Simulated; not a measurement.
trans-NiMe2(CO)2 (C₄H₆NiO₂). Charge 0, multiplicity 1. Geometry PBE0-D4/def2-SVP.

Cartesian coordinates in Å:
```
Ni 0.004 -0.004 -0.001
C 0.789 -1.496 -1.044
H 0.054 -2.275 -1.300
H 1.566 -1.957 -0.409
H 1.267 -1.171 -1.981
C -1.168 -1.114 0.724
O -1.929 -1.816 1.190
C -0.774 1.488 1.051
H -1.580 1.933 0.443
H -0.045 2.280 1.278
H -1.213 1.160 2.006
C 1.150 1.121 -0.740
O 1.879 1.850 -1.216
```

The restricted singlet is unstable towards broken spin symmetry in Hartree–Fock (as tested in another run); at HF/STO-3G this wasn't settled.

**Question.** Estimate the orbital energies around the gap (eV) with HF/STO-3G, PBE-D4/def2-SVP, PBE-D4/def2-TZVP, PBE-D4/def2-TZVPD, r2SCAN-D4/def2-TZVPD.

**Answer.** 
| orbital | HF/STO-3G | PBE-D4/def2-SVP | PBE-D4/def2-TZVP | PBE-D4/def2-TZVPD | r2SCAN-D4/def2-TZVPD |
| --- | --- | --- | --- | --- | --- |
| HOMO−13 | -19.16 | -11.80 | -11.91 | -11.93 | -12.34 |
| HOMO−12 | -17.72 | -11.75 | -11.86 | -11.88 | -12.29 |
| HOMO−11 | -16.69 | -11.66 | -11.77 | -11.79 | -12.21 |
| HOMO−10 | -16.45 | -10.90 | -11.05 | -11.08 | -11.57 |
| HOMO−9 | -15.93 | -9.37 | -9.51 | -9.53 | -9.89 |
| HOMO−8 | -15.90 | -9.35 | -9.49 | -9.51 | -9.87 |
| HOMO−7 | -15.76 | -9.25 | -9.38 | -9.40 | -9.75 |
| HOMO−6 | -13.94 | -8.60 | -8.75 | -8.77 | -9.13 |
| HOMO−5 | -13.83 | -8.23 | -8.38 | -8.40 | -8.56 |
| HOMO−4 | -13.61 | -6.74 | -6.95 | -6.97 | -7.22 |
| HOMO−3 | -13.32 | -6.65 | -6.89 | -6.91 | -7.07 |
| HOMO−2 | -11.20 | -6.02 | -6.16 | -6.19 | -6.35 |
| HOMO−1 | -10.22 | -5.54 | -5.81 | -5.84 | -6.04 |
| HOMO | -4.29 | -5.43 | -5.74 | -5.76 | -5.96 |
| LUMO | 5.10 | -2.98 | -3.15 | -3.22 | -3.10 |
| LUMO+1 | 6.35 | -1.65 | -1.90 | -1.96 | -1.78 |
| LUMO+2 | 6.64 | -1.51 | -1.67 | -1.72 | -1.47 |
| LUMO+3 | 6.67 | -1.44 | -1.59 | -1.63 | -1.41 |
| LUMO+4 | 8.24 | -1.25 | -1.38 | -1.43 | -1.20 |
| LUMO+5 | 9.43 | 0.51 | 0.34 | -0.06 | 0.53 |

Cost: 5 timed runs behind this (inputs of 13 atoms) took 0.85 to 17 s of wall time each (median 6 s), on 4 threads of Arm Neoverse N1. Of these: PBE-D4/def2-SVP single point, 3.2 s; PBE-D4/def2-TZVP single point, 6 s; PBE-D4/def2-TZVPD single point, 9.5 s; r2SCAN-D4/def2-TZVPD single point, 17 s. Launch command: `dft run in.yaml --threads 4 --pin off --events-out ev --progress --plain --max-ram 4787MiB`. The times give a sense of scale, and aren't a controlled comparison. The hosts were shared with other jobs. The program was a development build.
